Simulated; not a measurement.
A nudged elastic band was laid between two geometries of C₂H₈N₂Si (13 atoms, charge 0, multiplicity 1).

All numbers below come from an electronic-structure code, RKS PBE-D4/def2-mTZVP.

* movable images: 9
* climbing image: yes
* spring: 5.0 eV/Å²
* optimiser: quadratic models (default)
* start path: through a guess of the saddle point
* force threshold: 0.05 eV/Å
* iteration limit: 60
* end points: relaxed

First end point:

```xyz
13
Properties=species:S:1:pos:R:3
N -1.978 -0.666 1.390
C -0.772 -0.237 1.314
C 0.281 -0.969 0.556
Si 0.561 -0.194 -1.162
N 0.897 1.512 -1.006
H -2.558 -0.006 1.932
H -0.439 0.714 1.776
H -0.021 -2.018 0.413
H 1.242 -0.935 1.094
H 1.776 -0.798 -1.797
H -0.647 -0.524 -1.994
H 1.549 1.929 -1.668
H 0.128 2.159 -0.833
```

Last end point:

```xyz
13
Properties=species:S:1:pos:R:3
N -1.686 -0.313 1.560
C -0.553 0.261 1.223
C 0.425 -0.682 0.652
Si 0.565 -0.141 -1.178
N 1.145 1.494 -1.161
H -2.465 0.242 1.914
H -1.872 -1.336 1.501
H 0.187 -1.771 0.731
H 1.432 -0.493 1.055
H 1.564 -0.988 -1.908
H -0.775 -0.398 -1.819
H 1.397 1.962 -2.029
H 0.658 2.127 -0.526
```

Task: Which bonds break or form, and what moves?

Result: Bonds broken: C2–H7. Bonds formed: N1–H7.

Task: Give the energies along the band, and the barrier.

Result: It converged. The highest image is number 5 of 0 to 10, 357.3 kJ/mol above the first end and 230.0 kJ/mol above the last; the last end lies 127.3 kJ/mol above the first. Neighbouring images differ by up to 2.1 eV, so the band resolves the path poorly. A vibrational analysis at the climbing image gives one clearly imaginary mode, 1496i cm⁻¹: a first-order saddle point. The orbitals stay closed-shell, which can raise the energy where a bond breaks towards radicals; this wasn't checked here.

```
image  path coordinate (Å)  energy (kJ/mol)  C2–H7 (Å)  N1–H7 (Å)
    0                 0.00              0.0       1.11       2.10
    1                 0.49              0.9       1.11       2.10
    2                 0.98              4.3       1.11       2.10
    3                 1.47             10.5       1.10       2.07
    4                 1.96            150.1       1.10       1.73
    5                 2.45            357.3       1.31       1.27
    6                 2.93            261.2       1.76       1.04
    7                 3.40            181.4       2.01       1.02
    8                 3.88            144.2       2.07       1.03
    9                 4.36            130.3       2.09       1.04
   10                 4.83            127.3       2.09       1.04
```

Task: What is the geometry of the highest image?

Result: 
```xyz
13
Properties=species:S:1:pos:R:3
N -1.823 -0.725 1.379
C -0.684 0.024 1.145
C 0.418 -0.779 0.609
Si 0.525 -0.152 -1.207
N 1.035 1.505 -1.147
H -2.586 -0.058 1.608
H -1.170 -0.218 2.341
H 0.267 -1.877 0.613
H 1.393 -0.488 1.026
H 1.581 -0.928 -1.931
H -0.794 -0.451 -1.864
H 1.364 1.968 -1.992
H 0.496 2.145 -0.564
```

The band took 18 iterations and about 9 core-minutes.

The run took 4.4 min on 2 threads of Intel(R) Xeon(R) Platinum 8488C (Sapphire Rapids), with other jobs on the host, peak memory 0.18 GiB.
